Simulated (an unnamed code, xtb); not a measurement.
Relative energy of two isomers of C3H9NSi2

Structure a: `C[Si@@H](C#N)C[SiH3]`, a singlet. Structure b: `C[Si](C)([SiH3])C#N`, a singlet. Both are isolated molecules in the gas phase, relaxed with B3LYP-D3(BJ)/def2-SVP; each stands in its lowest conformer found.

Question: Estimate E(b) − E(a) at the level CCSD(T)/def2-SVP + ΔMP2/def2-TZVPP.

Answer: Not settled: CCSD(T)/def2-SVP + ΔMP2/def2-TZVPP gives E(b) − E(a) = +1.04 kcal/mol, but this leans on the basis-set step: CCSD(T) alone gives +0.42 kcal/mol.

The same difference at several levels:

```json
{"level": "GFN2-xTB", "geometry": "GFN2-xTB", "E(b) − E(a) (kcal/mol)": "+5.70", "departure from the last row (kcal/mol)": "+4.66", "job, with rough time for the two": "optimisation"}
{"level": "HF/STO-3G", "geometry": "GFN2-xTB", "E(b) − E(a) (kcal/mol)": "−4.43", "departure from the last row (kcal/mol)": "−5.47", "job, with rough time for the two": "single point, 1.1 s"}
{"level": "r2SCAN-D4/def2-SVP", "geometry": "GFN2-xTB", "E(b) − E(a) (kcal/mol)": "+0.08", "departure from the last row (kcal/mol)": "−0.96", "job, with rough time for the two": "single point, 8.4 s"}
{"level": "B3LYP-D3(BJ)/def2-SVP", "geometry": "B3LYP-D3(BJ)/def2-SVP", "E(b) − E(a) (kcal/mol)": "−0.23", "departure from the last row (kcal/mol)": "−1.26", "job, with rough time for the two": "optimisation, 82 s"}
{"level": "HF/def2-SVP", "geometry": "B3LYP-D3(BJ)/def2-SVP", "E(b) − E(a) (kcal/mol)": "+1.89", "departure from the last row (kcal/mol)": "+0.86", "job, with rough time for the two": "part of the CCSD(T) run"}
{"level": "MP2/def2-SVP", "geometry": "B3LYP-D3(BJ)/def2-SVP", "E(b) − E(a) (kcal/mol)": "+1.45", "departure from the last row (kcal/mol)": "+0.41", "job, with rough time for the two": "part of the CCSD(T) run"}
{"level": "CCSD(T)/def2-SVP", "geometry": "B3LYP-D3(BJ)/def2-SVP", "E(b) − E(a) (kcal/mol)": "+0.42", "departure from the last row (kcal/mol)": "−0.62", "job, with rough time for the two": "single point"}
{"level": "CCSD(T)/def2-SVP + ΔMP2/def2-TZVPP", "geometry": "B3LYP-D3(BJ)/def2-SVP", "E(b) − E(a) (kcal/mol)": "+1.04", "departure from the last row (kcal/mol)": "", "job, with rough time for the two": "single point, 2 min"}
```

As drawn, b has 1 Si–Si, 1 C–H in place of 1 C–Si, 1 Si–H.

HF/STO-3G puts the two in the other order. r2SCAN-D4/def2-SVP, B3LYP-D3(BJ)/def2-SVP, CCSD(T)/def2-SVP find them nearly level. The largest departure from CCSD(T)/def2-SVP + ΔMP2/def2-TZVPP is that of HF/STO-3G, 5.47 kcal/mol. The last row adds to CCSD(T) the change of the MP2 difference between the two basis sets, here +0.62 kcal/mol.

With thermal terms from frequencies at re-optimised GFN2-xTB minima (ideal gas, soft modes damped towards free rotors, one conformer each, 298.15 K, 1 atm): on the last row, ΔE + ΔZPE = +2.13, ΔH = +2.71, ΔG = +1.06 kcal/mol.

The correlated steps freeze 14 core orbitals. Mirror images aren't counted in ΔG. Codes used: unnamed code, xtb 6.7.1; the last row on 2 threads of AMD EPYC 7R43 64-Core Processor (Zen 3) on a shared host.
